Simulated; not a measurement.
Values are calculated unless marked as measured or tabulated.
The einsteinium ion Es9+ is in [Hg] 5f(5/2: 6, 7/2: 0) 6p(1/2: 2, 3/2: 2). Level of theory: Dirac Kohn-Sham, BLYP, spin-unpolarised, spherical densities, finite nucleus; Fermi nuclear charge, rms radius of each element as measured or else 0.836 A^(1/3) + 0.57 fm (a radial shooting solver on a logarithmic mesh with Libxc functionals). Sub-shells are occupied by j as written (lower j first in brackets). One electron is removed from 6p1/2, 5f5/2, 6s1/2, 6p3/2 in turn, with full relaxation. Which removal costs least, and what does each cost?

Answer. 6p3/2 147.55 eV; 5f5/2 151.65 eV; 6p1/2 169.06 eV; 6s1/2 195.60 eV. The 6p3/2 electron leaves first.

Cost: 5 timed runs behind this needed 0.17 to 0.18 s of wall time each (median 0.17 s), on one thread (processor not recorded).
